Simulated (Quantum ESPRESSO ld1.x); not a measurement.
Input file for ld1.x (Quantum ESPRESSO 7.5):

```
 &input
    zed=27.0,
    iswitch=1,
    rel=1,
    dft='REVPBE',
    config='[Ar] 3d4.75 4p2',
    verbosity='high',
    prefix='ld1',
    max_out_wfc=37,
    file_charge='ld1.rho',
 /
```

Standard output:

```
     Program LD1 v.7.5 starts

     --------------------------- All-electron run ----------------------------

     scalar relativistic calculation

     atomic number is 27.00
     dft =REVPBE   lsd =0 sic =0 latt =0  beta=0.20 tr2=1.0E-14
     Exchange-correlation= REVPBE
                           (   1   4   4   4   0   0   0)
     mesh =1989 r(mesh) = 100.29974 a.u. xmin = -8.00 dx = 0.00800
     1 Ry =  13.60569312 eV, c = 137.03599908

     n l     nl                  e(Ry)          e(Ha)          e(eV)
     1 0     1S 1( 2.00)    -561.353968467    -280.676984234  -7637.6098283
     2 0     2S 1( 2.00)     -69.436667838     -34.718333919   -944.7339941
     2 1     2P 1( 6.00)     -59.925054311     -29.962527156   -815.3218993
     3 0     3S 1( 2.00)     -10.638357933      -5.319178966   -144.7422334
     3 1     3P 1( 6.00)      -7.892101420      -3.946050710   -107.3775100
     3 2     3D 1( 4.75)      -3.526786152      -1.763393076    -47.9843701
     4 1     4P 1( 2.00)      -1.610897514      -0.805448757    -21.9173772

     final scf error:  8.4E-15 reached in  23 iterations

     Etot =   -2781.240659 Ry,   -1390.620329 Ha,  -37840.706907 eV

     Ekin =    2817.426688 Ry,    1408.713344 Ha,   38333.042908 eV
     Encl =   -6588.319058 Ry,   -3294.159529 Ha,  -89638.647305 eV
     Eh   =    1105.707069 Ry,     552.853535 Ha,   15043.911071 eV
     Exc  =    -116.055358 Ry,     -58.027679 Ha,   -1579.013582 eV

     normalization and overlap integrals

     s(1S/1S) =  1.000000  <r> =   0.0562  <r2> =    0.0042  r(max) =   0.0367
     s(1S/2S) = -0.003445
     s(1S/3S) = -0.001295
     s(2S/2S) =  1.000000  <r> =   0.2554  <r2> =    0.0770  r(max) =   0.2136
     s(2S/3S) = -0.000742
     s(2P/2P) =  1.000000  <r> =   0.2250  <r2> =    0.0622  r(max) =   0.1721
     s(2P/3P) = -0.000594
     s(2P/4P) = -0.000185
     s(3S/3S) =  1.000000  <r> =   0.7592  <r2> =    0.6629  r(max) =   0.6651
     s(3P/3P) =  1.000000  <r> =   0.7907  <r2> =    0.7323  r(max) =   0.6704
     s(3P/4P) = -0.000115
     s(3D/3D) =  1.000000  <r> =   0.8828  <r2> =    0.9715  r(max) =   0.6390
     s(4P/4P) =  1.000000  <r> =   2.4885  <r2> =    7.0243  r(max) =   2.1906

     ------------------------ End of All-electron run ------------------------
```

Run on one thread of a shared host, so times are rough (Intel(R) Xeon(R) Processor @ 2.60GHz): 0.65 s of CPU time, 0.66 s wall, 23 iterations on 1989 mesh points.
